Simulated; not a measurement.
Reactions of CH₈AlNSi (`C[NH][AlH][SiH3]`).

Gas-phase electronic energies from the program, PBE0-D4/def2-TZVP geometries. CCSD(T)/CBS is the MP2 limit (def2-TZVPP, def2-QZVPP) plus CCSD(T) − MP2 in def2-TZVPP, frozen cores. This one scheme is used for every species. Functionals use def2-TZVPP. B3LYP here is the variant with VWN-RPA as its local correlation; programs differ in this. Elements past krypton have def2 core potentials. For Sn outer-core shells are correlated without core-valence functions, which leaves a few kJ/mol of doubt a bond. One conformer a species, not always the lowest.

| reaction | CCSD(T)/CBS(def2) (kJ/mol) |
| --- | --- |
| `C[NH][AlH][SiH3]` + `CC[BH][SnH3]` → `[SiH3][AlH][SnH3]` + `CCBNC` | -105 |
| `C[NH][AlH][SiH3]` + `CC(O)[SiH2]O` → `C[NH][Al]([CH3])[SiH3]` + `OC[SiH2]O` | ? |
| `C[NH][AlH][SiH3]` + H₂O → `C[NH][AlH][OH]` + SiH₄ | ? |
| `C[NH][AlH][SiH3]` + `[OH][SnH]([F])[F]` → `[OH][Sn]([F])([F])[SiH3]` + `C[NH][AlH2]` | -36 |
| `C[NH][AlH][SiH3]` + `CC[SiH2]N` → `CC[SiH2][SiH3]` + `C[NH][AlH][NH2]` | -34 |
| `C[NH][AlH][SiH3]` → `C[SiH2][NH][AlH2]` | -134 |
| `C[NH][AlH][SiH3]` + `FCCCCl` → `[SiH3][AlH][CH2]CCl` + `CNCF` | 103 |
| `C[NH][AlH][SiH3]` + `CCC(=N)F` → `C[NH][AlH][F]` + `CCC(=N)[SiH3]` | ? |
| `C[NH][AlH][SiH3]` + `CB([SiH3])S` → `C[NH][AlH][SH]` + `CB([SiH3])[SiH3]` | 9 |
| `C[NH][AlH][SiH3]` + `[SiH3]S` → `[SiH3][AlH][S][SiH3]` + CH₃NH₂ | -31 |

(1) Fill in the missing values. (Best estimate.)

Largest T1 diagnostic: 0.015, for `[OH][SnH]([F])[F]`.

Answers

(1) Computed: `C[NH][AlH][SiH3]` + `CC(O)[SiH2]O` → `C[NH][Al]([CH3])[SiH3]` + `OC[SiH2]O`: -31.9 kJ/mol; `C[NH][AlH][SiH3]` + H₂O → `C[NH][AlH][OH]` + SiH₄: -125.6 kJ/mol; `C[NH][AlH][SiH3]` + `CCC(=N)F` → `C[NH][AlH][F]` + `CCC(=N)[SiH3]`: -190.2 kJ/mol.

Wall-clock times of runs on species here (3 to 15 atoms): PBE0-D4/def2-TZVPP single point (29 runs), 0.2 to 7.5 s each on 2 to 4 threads, plus one NVIDIA H100 GPU for one of the runs; CCSD(T)/def2-TZVPP single point (29 runs), 0.3 s to 23 min each on 2 to 4 threads, plus one NVIDIA H100 GPU for one of the runs. They ran on various AMD EPYC, Arm Neoverse and Intel Xeon processors (where recorded). Some hosts and some GPUs were shared with other jobs. The program was a development build.
